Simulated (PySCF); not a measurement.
From one molecule to another.

First species: C₂H₁₁ClOSi₃.
Atom-mapped SMILES: `[CH3:1][SiH2:2][SiH2:3][O:4][SiH2:5][CH2:6][Cl:7]` (hydrogens: H8, H9, H10 on C1; H11, H12 on Si2; H13, H14 on Si3; H15, H16 on Si5; H17, H18 on C6)

Second species: C11H10.
InChI=1S/C11H10/c1-3-7-10(2)11-8-5-4-6-9-11/h4-6,8-9H,2H2,1H3

Levels: PBE0/pcSseg-1 for dipole moment, HOMO energy, LUMO energy and HOMO–LUMO gap; GFN2-xTB for rotational constant A and rotational constant C. Geometries: GFN2-xTB. Each species is one conformer at its optimised geometry, gas phase, non-relativistic unless stated; the electronic structure was computed with PySCF and density fitting.

Dipoles, sizes and rotational constants follow the conformer. The torsions of the flexible species, by atom-mapped SMILES:
- `[CH3:1][SiH2:2][SiH2:3][O:4][SiH2:5][CH2:6][Cl:7]`: C1–Si2–Si3–O4 -179°, Si2–Si3–O4–Si5 -67°, Si3–O4–Si5–C6 -30°, O4–Si5–C6–Cl7 60°
- `[CH2:1]=[C:2]([C:3]#[C:4][CH3:5])[c:6]1[cH:7][cH:8][cH:9][cH:10][cH:11]1`: C1–C2–C6–C7 -148°

Values for the first species:

- Dipole moment: 0.89 D
- HOMO energy: -7.85 eV
- LUMO energy: -0.54 eV
- HOMO–LUMO gap: 7.31 eV
- Rotational constant A: 1.686 GHz
- Rotational constant C: 0.538 GHz

Estimate the same properties for the second species, and the change in each.

```
             property      first     second  second less first
        dipole moment     0.89 D     0.80 D            -0.09 D
          HOMO energy   -7.85 eV   -6.47 eV           +1.38 eV
          LUMO energy   -0.54 eV   -1.12 eV           -0.58 eV
        HOMO–LUMO gap    7.31 eV    5.35 eV           -1.96 eV
rotational constant A  1.686 GHz  2.174 GHz         +0.488 GHz
rotational constant C  0.538 GHz  0.527 GHz         -0.011 GHz
```

On the first: The dipole equals about 3.0 × 10⁻³⁰ C·m (1 D = 3.33564 × 10⁻³⁰ C·m).

On the second: In atomic units the dipole is 0.32 e·bohr (1 au = 2.5417 D).

Of two timed runs behind this (PBE0/pcSseg-1 NMR shielding; inputs of 18 to 21 atoms), the shorter needed 36 s of wall time and the longer 64 s, on one thread of Intel Xeon 6975P-C (where recorded). Some hosts were shared with other jobs.
